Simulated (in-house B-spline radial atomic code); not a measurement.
Spin-orbit splittings of orbital energies (j = l + 1/2 less j = l - 1/2) and ratios of mean radii (lower j over upper j) along the 44-electron series, configuration [Kr] 4d8. Computed with a radial B-spline atomic code at the basis-set limit: Dirac-Hartree-Fock, average of the configuration, finite nuclei.

```csv
ion,Z,splitting of 4d (eV),radius ratio of 4d,splitting of 4p (eV),radius ratio of 4p,splitting of 3d (eV),radius ratio of 3d
Cf54+,98,79.067,0.97304,408.47,0.90368,247.26,0.95752
Es55+,99,83.318,0.97247,432.87,0.9012,259.36,0.9566
Fm56+,100,87.741,0.97189,458.56,0.89866,271.91,0.95568
Md57+,101,92.339,0.97131,485.6,0.89605,284.92,0.95474
No58+,102,97.12,0.97072,514.07,0.89338,298.41,0.95379
Lr59+,103,102.09,0.97012,544.03,0.89064,312.38,0.95283
Rf60+,104,?,?,?,?,?,?
Db61+,105,?,?,?,?,?,?
Sg62+,106,?,?,?,?,?,?
Bh63+,107,123.92,0.96764,680.64,0.87892,373.37,0.94887
```

Q: Fill in the row of Rf60+.

A: splitting of 4d (eV): 107.24; radius ratio of 4d: 0.96951; splitting of 4p (eV): 575.59; radius ratio of 4p: 0.88782; splitting of 3d (eV): 326.85; radius ratio of 3d: 0.95185.

Q: Fill in the row of Db61+.

A: splitting of 4d (eV): 112.6; radius ratio of 4d: 0.9689; splitting of 4p (eV): 608.81; radius ratio of 4p: 0.88493; splitting of 3d (eV): 341.83; radius ratio of 3d: 0.95087.

Q: Fill in the row of Sg62+.

A: splitting of 4d (eV): 118.15; radius ratio of 4d: 0.96828; splitting of 4p (eV): 643.8; radius ratio of 4p: 0.88197; splitting of 3d (eV): 357.34; radius ratio of 3d: 0.94987.

Q: With what power of Z does the column «splitting of 4d (eV)» change over this range?

A: A fit of the logarithm of its size against log Z from Z = 98 to 107 has slope 5.11. An unscreened hydrogenic electron would give 4 at low Z; screening makes the apparent power larger near the neutral end, and relativity raises it again at high Z.

Time and hardware: 10 timed runs behind this took 0.37 to 0.86 s of wall time each (median 0.66 s), on one thread (processor not recorded).
